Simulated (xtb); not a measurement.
triangular [4]phenylene (C24H12), SMILES c12c3c(c4c3cccc4)c3c(c2c2ccccc21)c1ccccc31. All values are semi-empirical tight-binding results from xtb (GFN2-xTB unless named), good for trends rather than for accurate numbers. Geometry optimised at GFN2-xTB.

Q: Estimate the properties. (Estimate from the structure and the level; the computed values follow.)

A: 
The point group is D3h (xtb's own symmetry detection reports only the subgroup C3h) and the orbital gap comes out as 2.69 eV. The dipole moment is 0.00 D and the zero-point energy is 167.1 kcal/mol. The G − E(el) at 298.15 K (modified RRHO) comes out as 140.6 kcal/mol. The static polarisability (D4 model) comes out as 233.2 bohr³, the solvation energy, GFN2-xTB/ALPB(water) comes out as -2.8 kcal/mol and the solvation energy, GFN2-xTB/ALPB(octanol) is -14.0 kcal/mol.

Q: Give the IR lines (harmonic; lines under 4 % of the strongest left out, lines within 3 cm⁻¹ merged). (An estimate is asked for; the answer gives what the named calculation found.)

A: ν (cm⁻¹): 579 (w), 768 (m), 1400 (w), 3078 (m), 3085 (s), 3090 (vs) (against the strongest line: vs over 80 %, s over 45 %, m over 15 %, w over 4 %, vw less)
